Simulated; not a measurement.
Reactions of ClH₃O₃Si, SMILES `O[Si](O)(O)Cl`.

Calculated with an electronic-structure code (gas phase, PBE0-D4/def2-TZVP geometries, no zero-point term in ΔE). CCSD(T)/CBS adds triple-zeta CCSD(T) − MP2 to the extrapolated MP2 energy (def2 sets, frozen cores). This one scheme is used for every species, atoms too. Functionals use def2-TZVPP. No spin–orbit coupling; open shells (•) take unrestricted orbitals. Spin–orbit coupling would lower the free atoms: a little for Cl. def2 core potentials past Kr. Bonds to Mo are less sure, by a few kJ/mol each and by 10 to 20 or more in all where they break to atoms, as the def2 sets lack core-valence functions. One conformer a species, not always the lowest.

```json
{"reaction": "`O[Si](O)(O)Cl` + `C=C[O][AlH][OH]` → `C=CO[Si](O)(O)O` + `[OH][AlH][Cl]`", "PBE0-D4 (kJ/mol)": "-34", "PBE-D4 (kJ/mol)": "-29", "CCSD(T)/CBS(def2) (kJ/mol)": "-37"}
{"reaction": "`O[Si](O)(O)Cl` + `[SiH3]Cl` → `O[Si](O)(Cl)[SiH2]Cl` + H₂O", "PBE0-D4 (kJ/mol)": "108", "PBE-D4 (kJ/mol)": "98", "CCSD(T)/CBS(def2) (kJ/mol)": "120"}
{"reaction": "`O[Si](O)(O)Cl` + `[SiH3][SiH2]N[SiH2]Cl` → `O[Si](O)(Cl)N[SiH2]Cl` + `O[SiH2][SiH3]`", "PBE0-D4 (kJ/mol)": "9", "PBE-D4 (kJ/mol)": "7", "CCSD(T)/CBS(def2) (kJ/mol)": "8"}
{"reaction": "`O[Si](O)(O)Cl` + `[O]=[Mo]([F])([F])([Cl])[Cl]` → `O[Si](O)(Cl)Cl` + `[O]=[Mo]([OH])([F])([F])[Cl]`", "PBE0-D4 (kJ/mol)": "20", "PBE-D4 (kJ/mol)": "19", "CCSD(T)/CBS(def2) (kJ/mol)": "25"}
{"reaction": "`O[Si](O)(O)Cl` + `F[C](F)F`• → `[O][Si](O)(O)Cl`• + `FC(F)F`", "PBE0-D4 (kJ/mol)": "65", "PBE-D4 (kJ/mol)": "64", "CCSD(T)/CBS(def2) (kJ/mol)": "67"}
{"reaction": "`O[Si](O)(O)Cl` + `C[SiH2]Cl` → `O[Si](O)(Cl)C[SiH2]Cl` + H₂O", "PBE0-D4 (kJ/mol)": "85", "PBE-D4 (kJ/mol)": "82", "CCSD(T)/CBS(def2) (kJ/mol)": "89"}
{"reaction": "`O[Si](O)(O)Cl` + `Cl[SiH2]Cl` → `O[Si](O)(Cl)[SiH](Cl)Cl` + H₂O", "PBE0-D4 (kJ/mol)": "108", "PBE-D4 (kJ/mol)": "97", "CCSD(T)/CBS(def2) (kJ/mol)": "122"}
{"reaction": "`O[Si](O)(O)Cl` + `O[SiH2]S` → `O[SiH2]S[Si](O)(O)O` + HCl", "PBE0-D4 (kJ/mol)": "27", "PBE-D4 (kJ/mol)": "24", "CCSD(T)/CBS(def2) (kJ/mol)": "31"}
{"reaction": "`O[Si](O)(O)Cl` + H₂O → `O[Si](O)(O)O` + HCl", "PBE0-D4 (kJ/mol)": "-6", "PBE-D4 (kJ/mol)": "-4", "CCSD(T)/CBS(def2) (kJ/mol)": "-11"}
{"reaction": "`O[Si](O)(O)Cl` + Cl• → `[O][Si](O)(O)Cl`• + HCl", "PBE0-D4 (kJ/mol)": "79", "PBE-D4 (kJ/mol)": "67", "CCSD(T)/CBS(def2) (kJ/mol)": "96"}
```

Largest T1 diagnostic: 0.024, for `[O]=[Mo]([OH])([F])([F])[Cl]`.

Wall-clock times of runs on species here (2 to 13 atoms): PBE-D4/def2-TZVPP single point (24 runs), 0.25 to 12 s each on 2 to 4 threads, plus one NVIDIA H100 GPU for 6 of the runs; PBE0-D4/def2-TZVPP single point (24 runs), 0.2 to 19 s each on 2 to 4 threads, plus one NVIDIA H100 GPU for 6 of the runs; PBE0-D4/def2-TZVP relaxation (24 runs), 0.65 to 84 s each on 2 to 4 threads, plus one NVIDIA H100 GPU for 7 of the runs; PBE0-D4/def2-TZVP vibrational analysis (17 runs), 0.8 s to 6.3 min each on 2 to 4 threads, plus one NVIDIA H100 GPU for one of the runs. They ran on various AMD EPYC and Arm Neoverse processors (where recorded). Some hosts and some GPUs were shared, so the times are rough. The program was a development build.
